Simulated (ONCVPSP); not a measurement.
## PBE ONCV dataset for calcium (Ca), scalar-relativistic all-electron reference.

The input file (ONCVPSP 4.0.1):

```
# ATOM AND REFERENCE CONFIGURATION
# atsym  z   nc   nv     iexc    psfile
  Ca 20.00    4    2        4      upf
#
#   n    l    f
    1    0    2.00
    2    0    2.00
    2    1    6.00
    3    0    2.00
    3    1    6.00
    4    0    2.00
#
# PSEUDOPOTENTIAL AND OPTIMIZATION
# lmax
    3
#
#   l,   rc,      ep,       ncon, nbas, qcut
    0    3.25    0.00    4    8    2.60
    1    1.80    0.00    3    6    9.40
    2    2.60    0.33    4    9    3.30
    3    3.00    0.29    4    9    3.50
#
# LOCAL POTENTIAL
# lloc, lpopt,  rc(5),   dvloc0
    4    5    1.20    3.00
#
# VANDERBILT-KLEINMAN-BYLANDER PROJECTORs
# l, nproj, debl
    0    1    1.00
    1    1    1.20
    2    3    3.30
    3    1    3.30
#
# MODEL CORE CHARGE
# icmod, fcfact, rcfact
    3    5.00    1.25
#
# LOG DERIVATIVE ANALYSIS
# epsh1, epsh2, depsh
   -3.00    5.00    0.02
#
# OUTPUT GRID
# rlmax, drl
    6.00    0.01
#
# TEST CONFIGURATIONS
# ncnf
    4
# nvcnf
#   n    l    f
    2
    3    1    6.00
    4    0    1.00
#
    2
    3    1    6.00
    4    0    0.00
#
    2
    3    1    6.00
    4    0    1.50
#
    3
    3    1    6.00
    4    0    0.00
    4    1    2.00
#
```

Command:

```bash
oncvpsp.x < Ca.dat > Ca.out
```

Resulting log (shortened: citation, most of the input echo, consistency checks and plot data are left out):

```
ONCVPSP  (Optimized Norm-Conservinng Vanderbilt PSeudopotential)
scalar-relativistic version 4.0.1

#   n    l    f        energy (Ha)
    1    0    2.00    -1.4513812E+02
    2    0    2.00    -1.5227844E+01
    2    1    6.00    -1.2301412E+01
    3    0    2.00    -1.7305906E+00
    3    1    6.00    -1.0292782E+00
    4    0    2.00    -1.3841232E-01

Reference configufation results
  iterations    22
  all-electron total energy (Ha)   -6.80325146D+02

Begin loop to  construct optimized pseudo wave functions
and semi-local pseudopoentials for all angular momenta

Calculating optimized projector #   1

 for l=   0

    Fraction of norm inside rc  0.331810
    Optimizing pswf for qcut=   2.59 a_B^-1,  ecut=   3.37 Ha
    Residual kinetic energy error=  8.61D-06 Ha

    Energy error per electron        Cutoff
         Ha          eV             Ha
         0.01000     0.27211        1.07
         0.00100     0.02721        1.98
         0.00010     0.00272        2.63
         0.00001     0.00027        3.69

Calculating optimized projector #   1

 for l=   1

    Fraction of norm inside rc  0.854555
    Optimizing pswf for qcut=   9.41 a_B^-1,  ecut=  44.23 Ha
    Residual kinetic energy error=  6.92D-09 Ha

    Energy error per electron        Cutoff
         Ha          eV             Ha
         0.01000     0.27211       10.90
         0.00100     0.02721       14.62
         0.00010     0.00272       17.74
         0.00001     0.00027       20.26

WARNING wellstate: localized bound state found for n= 3 l= 2
WARNING this state with energy -0.07153622
WARNING will be used for the first projector

   Wellstate for l =  2  n =  6
     eigenvalue =   3.2285
     asymptotic potential =   3.7285
     half-point radius =  4.0940

   Wellstate for l =  2  n =  8
     eigenvalue =   6.5285
     asymptotic potential =   7.0285
     half-point radius =  4.2908

Calculating optimized projector #   1

 for l=   2

    Fraction of norm inside rc  0.664075
    Optimizing pswf for qcut=   3.30 a_B^-1,  ecut=   5.45 Ha
    Residual kinetic energy error=  4.35D-02 Ha

    Energy error per electron        Cutoff
         Ha          eV             Ha
         0.01000     0.27211       15.33
         0.00100     0.02721       42.85
         0.00010     0.00272       49.83
         0.00001     0.00027       74.86

Calculating optimized projector #   2

 for l=   2

    Fraction of norm inside rc  0.224291
    Optimizing pswf for qcut=   3.30 a_B^-1,  ecut=   5.45 Ha
    Residual kinetic energy error=  1.30D+00 Ha

    Energy error per electron        Cutoff
         Ha          eV             Ha
         0.01000     0.27211       57.67
         0.00100     0.02721       73.53
         0.00010     0.00272      109.52

Calculating optimized projector #   3

 for l=   2

    Fraction of norm inside rc  0.157971
    Optimizing pswf for qcut=   3.30 a_B^-1,  ecut=   5.45 Ha
    Residual kinetic energy error=  1.94D+00 Ha

    Energy error per electron        Cutoff
         Ha          eV             Ha
         0.01000     0.27211       61.48
         0.00100     0.02721       72.41
         0.00010     0.00272       89.88
         0.00001     0.00027      137.15

   Wellstate for l =  3  n =  4
     eigenvalue =   0.2900
     asymptotic potential =   0.7900
     half-point radius =  7.7765

Calculating optimized projector #   1

 for l=   3

    Fraction of norm inside rc  0.053597
    Optimizing pswf for qcut=   3.50 a_B^-1,  ecut=   6.12 Ha
    Residual kinetic energy error=  1.78D-05 Ha

    Energy error per electron        Cutoff
         Ha          eV             Ha
         0.01000     0.27211        1.09
         0.00100     0.02721        2.75
         0.00010     0.00272        4.79
         0.00001     0.00027        7.64

Construct Vanderbilt / Kleinmman-Bylander projectors

B matrix Hermiticity error, ll=   2
   1   2    4.7523E-05
   1   3    1.5544E-04
   2   3   -1.2214E-04

  Orthonormal projector coefficients -1.0887E+02 -5.9760E+00 -1.5726E+00

Model core correction analysis
  based on d2Exc/dn_idn_j

d2excae - all-electron derivatives

   -3.441336D-02   -2.892938D-03
   -2.892103D-03   -2.950312D-02

d2excps - pseudofunction derivatives with no core correction

   -4.416048D-02   -2.729071D-03
   -2.728142D-03   -2.998907D-02

rms 2nd derivative error    4.880989E-03

rmatch, rhocmatch    0.6885    6.8647

Teter function model core charge with specified parameters

d2excps - pseudofunction derivatives with core correction

   -4.194391D-02   -2.735663D-03
   -2.734741D-03   -2.998909D-02

rms 2nd derivative error    3.774747E-03

Pseudoatom total energy  -22.127790

Diagnostic tests using Vanderbilt-Kleinman-Bylander pseudopotentials
  1 or more projectors used as specified by nproj input data

   l    rcore       rmatch      e in        delta e   norm test  slope test

   0   3.2610995   3.3601135  -0.1384123  -0.0000001   1.0000002   0.9999620

   1   1.8036985   1.8584627  -1.0292782  -0.0000037   0.9999957   1.0000022

   2   2.6135978   2.6929523  -0.0715362  -0.0000027   0.9999157   0.9998847
run_diag: lschvkbbe ERROR   2   5   2  60  3.22846377E+00  3.54986898E+00
   2   2.6135978   2.6929523   3.2284638   0.3214052   0.7004877   0.6719991
   2   2.6135978   2.6929523   6.5284638   0.0000057   1.0001083   1.0001083

   3   3.0171041   3.1087099   0.2900000   0.0000031   1.0000012   1.0000012

 Testing for bound ghosts
   n   l    E NL Schr. Eq   E Basis Diag.   E Cutoff

       0                       -2.014299     17.53  WARNING - GHOST(-)
   1   0       -0.138412       -0.136908     17.53

   2   1       -1.029282       -1.029071     30.66

       2                      -78.588532     81.09  WARNING - GHOST(-)
   3   2       -0.071539       -0.069111     81.09

 Testing for highly-localized positive-energy ghosts
       l    <radius>/rc     E Basis Diag.   E Cutoff

       2        0.455569        3.313356     81.09  WARNING - GHOST(+)

       2        0.742563       16.596441     81.09  WARNING - GHOST(+)

       2        0.379640       39.972359     81.09  WARNING - GHOST(+)

       3        0.918514        1.924399     42.26  WARNING - GHOST(+)

Test configuration 0

   n   l     f        eae           eps        diff
   1   0  2.0000 -145.13811875
   2   0  2.0000  -15.22784431
   2   1  6.0000  -12.30141192
   3   0  2.0000   -1.73059058
   3   1  6.0000   -1.02927816   -1.02928188   -3.72D-06
   4   0  2.0000   -0.13841232   -0.13841247   -1.46D-07

    Total energies and differences
      AE_ref= -6.80325146D+02  AE_tst= -6.80325146D+02  dif=  0.00D+00
      PS_ref= -2.21277899D+01  PS_tst= -2.21277899D+01  dif= -4.26D-14
      PSP excitation error=  4.26D-14

Test configuration 1

   n   l     f        eae           eps        diff
   1   0  2.0000 -145.39686498
   2   0  2.0000  -15.48531520
   2   1  6.0000  -12.55898915
   3   0  2.0000   -1.98421177
   3   1  6.0000   -1.28188040   -1.27839566    3.48D-03
   4   0  1.0000   -0.32947790   -0.32883518    6.43D-04

    Total energies and differences
      AE_ref= -6.80325146D+02  AE_tst= -6.80093280D+02  dif=  2.32D-01
      PS_ref= -2.21277899D+01  PS_tst= -2.18961433D+01  dif=  2.32D-01
      PSP excitation error=  2.19D-04

Test configuration 2

psatom: WARNING lschvkbb convergence error n,l,iter=   1   0  33
ea(ii),et,emin,emax -3.620914E-01 -3.722785E-01 -3.722785E-01 -3.722785E-01
run_config: WARNING for fully non-local PS atom, stg. 1
 WARNING no output for configuration 3

Test configuration 3

   n   l     f        eae           eps        diff
   1   0  2.0000 -145.26014070
   2   0  2.0000  -15.34936908
   2   1  6.0000  -12.42297836
   3   0  2.0000   -1.85062663
   3   1  6.0000   -1.14892667   -1.14753015    1.40D-03
   4   0  1.5000   -0.23084974   -0.23066668    1.83D-04

    Total energies and differences
      AE_ref= -6.80325146D+02  AE_tst= -6.80233136D+02  dif=  9.20D-02
      PS_ref= -2.21277899D+01  PS_tst= -2.20358150D+01  dif=  9.20D-02
      PSP excitation error=  3.45D-05

Test configuration 4

psatom: WARNING lschvkbb convergence error n,l,iter=   1   0  33
ea(ii),et,emin,emax -3.620914E-01 -3.722785E-01 -3.722785E-01 -3.722785E-01
run_config: WARNING for fully non-local PS atom, stg. 1
 WARNING no output for configuration 5
```

Note: ghosts flagged at negative energy: s at -54.8 eV, d at -2138.5 eV; GHOST(+) flagged for f at 52.4 eV, d at 90.2 eV, d at 451.6 eV. A true bound ghost makes a file unfit for plane-wave use.

The run took about 2.6 s on one core of a shared server CPU.
